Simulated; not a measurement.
All-electron atom: Tm II in [Xe] 4f13 6p1 (not the ground configuration). Method: non-relativistic Kohn-Sham, PBEsol, spin-polarised, spherical densities, point nucleus; open shells are filled with parallel spins first (spin-orbit coupling, left out, can overturn this in heavy ions); relativity is left out, which matters for an element this heavy; computed with a radial shooting solver on a logarithmic mesh with Libxc functionals.

Normalised radial functions P(r) = r R(r), r in bohr:

r,5s down,5p down
0.001163,0.0353,0.0008
0.001602,0.0472,0.0014
0.002188,0.0618,0.0026
0.00299,0.0796,0.0047
0.004117,0.1008,0.0086
0.005625,0.1227,0.0151
0.007746,0.1424,0.0267
0.01058,0.1520,0.0450
0.01457,0.1408,0.0740
0.01991,0.0965,0.1137
0.0272,0.0103,0.1615
0.03746,-0.1128,0.2042
0.05117,-0.2219,0.2091
0.07047,-0.2359,0.1335
0.09627,-0.0789,-0.0369
0.1326,0.2068,-0.2419
0.1811,0.3595,-0.2979
0.2474,0.1288,-0.0676
0.3408,-0.3631,0.3277
0.4655,-0.5077,0.4475
0.6411,0.0150,0.0489
0.8758,0.7298,-0.5616
1.206,1.0165,-0.9177
1.648,0.7618,-0.8205
2.251,0.3495,-0.4785
3.1,0.0905,-0.1748
4.235,0.0129,-0.0397
5.832,0.0007,-0.0042
7.968,0.0000,-0.0002
10.97,0.0000,0.0000
14.99,0.0000,0.0000

5s down: eigenvalue -52.156 eV, 4 radial nodes at r = 0.0280, 0.106, 0.270, 0.637 bohr, <r> = 1.34 bohr, 90 % of the charge inside 1.94 bohr. 5p down: eigenvalue -33.087 eV, 3 radial nodes at r = 0.0909, 0.262, 0.658 bohr, <r> = 1.52 bohr, 90 % of the charge inside 2.24 bohr.

Time and hardware: the calculation behind this took 0.36 s on one thread (processor not recorded).
